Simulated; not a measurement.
# MP2, SCS-MP2 and SOS-MP2 from spin components

System: isobutane (C4H10), singlet, at a GFN2-xTB geometry. Level: MP2/cc-pVDZ run with an electronic-structure code. Sums are taken with unrounded values, so a last digit can differ.

The input:
Input:
```yaml
crystal:
  periodic: [false, false, false]
  atoms:
    - {symbol: C, position_ang: [-0.00195152, -0.00061004, 0.38481069]}
    - {symbol: H, position_ang: [-0.00751045, -0.00234774, 1.48094753]}
    - {symbol: C, position_ang: [-0.00123091, 1.44790471, -0.09715431]}
    - {symbol: H, position_ang: [0.00424357, 1.48409224, -1.18472901]}
    - {symbol: H, position_ang: [-0.88573890, 1.97154531, 0.25886234]}
    - {symbol: H, position_ang: [0.87836999, 1.97364557, 0.26781215]}
    - {symbol: C, position_ang: [1.25514309, -0.72222321, -0.09422305]}
    - {symbol: H, position_ang: [1.29052529, -0.73769513, -1.18172798]}
    - {symbol: H, position_ang: [2.14862954, -0.22046678, 0.27077580]}
    - {symbol: H, position_ang: [1.26840623, -1.74929777, 0.26388821]}
    - {symbol: C, position_ang: [-1.25239927, -0.72520857, -0.10694449]}
    - {symbol: H, position_ang: [-1.27670860, -0.74075155, -1.19475225]}
    - {symbol: H, position_ang: [-1.26684969, -1.75231611, 0.25102616]}
    - {symbol: H, position_ang: [-2.15073527, -0.22558539, 0.24896396]}
basis:
  gaussian:
    orbitals: cc-pVDZ
magnetization: {spin_polarized: false}
correlation: {method: mp2}
```

It gave an SCF energy of -157.309949 Eh, a same-spin correlation energy of -0.130875 Eh and an opposite-spin one of -0.459042 Eh.

Task: Work out the MP2, SCS-MP2 (6/5 and 1/3) and SOS-MP2 (1.3 and 0) correlation and total energies.

Result: MP2: -0.459042 + (-0.130875) = -0.589917 Eh, total -157.899865 Eh, as the program printed. SCS-MP2: 1.2 × (-0.459042) + (-0.130875)/3 = -0.594475 Eh, total -157.904424 Eh. SOS-MP2: 1.3 × (-0.459042) = -0.596754 Eh, total -157.906703 Eh. Opposite spins carry 78 % of the MP2 correlation; same-spin pairs are already kept apart by exchange.
